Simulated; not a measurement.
PBE against PBE0 for C3H3Al, multiplicity 1. Each level is taken at its own relaxed geometries (where no basis is named, def2-TZVP; correlated levels with the program's default frozen cores; DFT functionals carry a dispersion term only where D3 is named).

The structure compared is the lowest at PBE0 among those that both levels reach and that pass the checks made (modes over 15 cm⁻¹, clear bonding, no singlet with degenerate open orbitals and, where defined, T1 under 0.022 for singlets or 0.03 for open shells and <S²> within 0.1 of the pure value). Its geometry at PBE0:

```xyz
7

C      0.4606    -0.2448     0.1947
C     -0.8614    -0.5645     0.3627
Al    -0.5898     1.2673    -0.9276
C      1.2711     0.5705    -0.3487
H     -1.3392    -0.3517     1.3144
H     -1.2724    -1.4124    -0.1772
H      2.3313     0.7355    -0.4184
```
Charge 0, spin multiplicity 1.

```csv
quantity,PBE,PBE0,MP2,PBE − PBE0
[CH][Al]1[CH]=[CH]1 (Cs) above [CH]1=[C]2[CH2][Al]12 (Cs) (kcal/mol),98.7,104.0,-,-5.3
[CH]1[C@@H]2[Al][C@H]12 (Cs) above [CH]1=[C]2[CH2][Al]12 (Cs) (kcal/mol),33.5,33.1,-,+0.4
[AlH2][C]1=C=C1 (Cs) above [CH]1=[C]2[CH2][Al]12 (Cs) (kcal/mol),64.1,59.9,60.6,+4.2
[Al][C]1=CC1 (Cs) above [CH]1=[C]2[CH2][Al]12 (Cs) (kcal/mol),29.8,27.8,-,+2.1
shortest C–Al bond (Å),2.073,2.070,2.083,+0.003
longest C–Al bond (Å),2.252,2.257,2.192,-0.005
shortest C–C bond (Å),1.286,1.272,1.284,+0.014
longest C–C bond (Å),1.384,1.370,1.395,+0.013
mean C–H bond (Å),1.090,1.082,1.083,+0.008
highest mode (cm⁻¹),3224,3319,3334,-95
harmonic zero-point energy (kcal/mol),27.75,28.64,28.62,-0.89
```

A dash: that level gave no like point that passes the checks.

Energy differences are electronic, without zero-point terms. The ab initio and DFT runs are restricted. MP2 started from a stationary point reached with PBE/def2-TZVP. Only some starts were tried; other isomers or loose complexes may lie lower. Modes are matched by rank, not by symmetry. 

PBE0 is itself an approximate functional, so these are differences between two approximations. Differences are taken before rounding.
The multiplicity was held at 1; other spin states were not compared, and one may lie lower.
Bonds are judged by distance (1.2 times the sum of covalent radii, 1.32 for bridging hydrogen, 1.5 where pieces are held stiffly; atoms across a flat four-ring of two O, N, S or halogen bridges, and doubly bridged s-block atoms, are not joined).
